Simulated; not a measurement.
The cluster YC4⁺, relaxed as a singlet with RKS B3LYP-D4/def2-SVP, starting from the GFN1-xTB geometry. Force threshold 0.02 eV/Å.

In the def2 sets Y takes a core potential; there is no spin–orbit coupling. The restricted singlet is unstable towards broken spin symmetry in Hartree–Fock (as tested in another run); at B3LYP-D4/def2-SVP this wasn't settled. The relaxation made no stability test and no search for a lower SCF solution. No other spin state of charge 1 was run. Another isomer (singlet) lies 2.90 eV lower at PBE0-D4/def2-TZVP; other spin states weren't run for this one.

Start:

```xyz
5

Y     0.558    2.435   -0.034
C    -0.747   -0.444   -0.418
C     0.021   -1.603   -0.624
C     0.535   -0.721    0.342
C    -0.367    0.332    0.734
```

```csv
step,energy (eV),largest force component (eV/Å),SCF passes
1,-5170.3135,3.559,75
2,-5171.3443,1.240,47
3 (rejected),-5170.9037,5.357,30
4,-5171.4737,0.582,34
5,-5171.5641,0.661,31
6,-5171.6934,0.793,37
7,-5171.8189,0.931,40
8,-5171.8594,1.642,39
9,-5171.9977,1.288,34
10,-5172.2112,1.552,33
11,-5172.5172,1.759,32
13,-5172.7024,0.488,29
15,-5172.7436,0.537,26
17,-5172.7586,0.308,24
19 (rejected),-5172.7663,0.252,25
21,-5172.7841,0.239,28
23 (rejected),-5172.7596,1.676,30
25,-5172.8819,0.672,23
27,-5173.0592,0.391,28
29,-5173.1057,0.028,24
30,-5173.1058,0.001,17
```

Force components are those of the run's own axes.

End:

```xyz
5

Y     0.5545    2.2531    0.5228
C    -0.2111   -0.8573   -0.1990
C    -0.5179   -2.1036   -0.4875
C     0.6423    0.1340    0.4410
C    -0.4678    0.5739   -0.2773
```

Bonds lost: C3–C4 (atoms count from 1).

No frequencies were taken in this run, so the end may be a saddle point.

It took 52 s on 4 threads of Intel Xeon Platinum 8259CL on a shared host.
